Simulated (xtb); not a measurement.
C2H6F2Si, SMILES [C@H](F)([SiH2]F)C. All values are semi-empirical tight-binding results from xtb (GFN2-xTB unless named), good for trends rather than for accurate numbers. The structure is a stationary point at GFN2-xTB. The structure was generated by enumeration; whether it is a known compound was not checked. One conformer was computed; it need not be the lowest.

Computed properties:
The orbital gap comes out as 5.48 eV. The dipole moment is 3.02 D and the zero-point energy is 47.4 kcal/mol. The G − E(el) at 298.15 K (modified RRHO) is 27.9 kcal/mol and the static polarisability (D4 model) is 57.5 bohr³. The solvation energy, GFN2-xTB/ALPB(water) is -2.1 kcal/mol. The solvation energy, GFN2-xTB/ALPB(ch2cl2) is -3.6 kcal/mol.
